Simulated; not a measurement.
Values are calculated unless marked as measured or tabulated.
The radon ion Rn36+, 50 electrons, occupied as [Kr] 4d10 4f4 (the NIST ground configuration). Level of theory: Dirac Kohn-Sham, PW91, spin-unpolarised, spherical densities, point nucleus; open shells are shared between the two j in proportion to 2j + 1 (a radial shooting solver on a logarithmic mesh with Libxc functionals).

Normalised radial functions P(r) = r R(r) (large component), r in bohr:

```
   r/bohr * 4s1/2, o 4d3/2, + 5s1/2 (the largest magnitude, 2.05, reaches the edge; | marks zero, & curves that meet)
 0.001106                             o + *
 0.001257                             o + *
  0.00144                             o  +*
 0.001637                             o  + *
  0.00186                             o  + *
 0.002114                             o  + *
 0.002403                             o  +  *
 0.002731                             o   + *
 0.003104                             o   + *
 0.003528                             o   +  *
 0.004009                             o   +  *
 0.004557                             o   +  *
 0.005179                             o   +  *
 0.005886                             o   +  *
 0.006744                             o   +  *
 0.007665                             o   +  *
 0.008711                             o   +  *
 0.009901                             o   + *
  0.01125                             o  + *
  0.01279                             |o+ *
  0.01454                             |&*
  0.01652                             +&
  0.01878                            &|o
  0.02134                          *+ | o
  0.02426                       *  +  | o
  0.02757                     *  +    |  o
  0.03133                   *   +     |   o
   0.0359                  *   +      |    o
   0.0408                  *   +      |      o
  0.04637                  *    +     |       o
   0.0527                    *   +    |         o
   0.0599                       *  +  |           o
  0.06808                           *+|            o
  0.07737                             | +*           o
  0.08794                             |     + *      o
  0.09995                             |       +    * o
   0.1136                             |        +    o *
   0.1291                             |        +  o   *
   0.1467                             |      &      *
   0.1668                             | o+    *
   0.1911                        o +  *
   0.2172                 o * +       |
   0.2468           &     +           |
   0.2805     * o        +            |
   0.3188  * o             +          |
   0.3624   *o                   +    |
   0.4118       &                     |  +
   0.4681           o*                |           +
    0.532               o  *          |                 +
   0.6046                    o *      |                    +
   0.6872                        o *  |                   +
    0.781                          o* |               +
   0.8948                            &|          +
    1.017                             &     +
    1.156                             &  +
    1.314                             &+
    1.493                             &
    1.697                             &
    1.929                             &
```

4s1/2: eigenvalue -2314.4 eV, 3 radial nodes at r = 0.0174, 0.0712, 0.190 bohr, <r> = 0.341 bohr, 90 % of the charge inside 0.485 bohr. 4d3/2: eigenvalue -1782.2 eV, 1 radial node at r = 0.174 bohr, <r> = 0.358 bohr, 90 % of the charge inside 0.525 bohr. 5s1/2 (empty): eigenvalue -1219.3 eV, 4 radial nodes at r = 0.0173, 0.0701, 0.179, 0.392 bohr, <r> = 0.620 bohr, 90 % of the charge inside 0.861 bohr.

The run behind this took 0.19 s of wall time on one thread (processor not recorded).
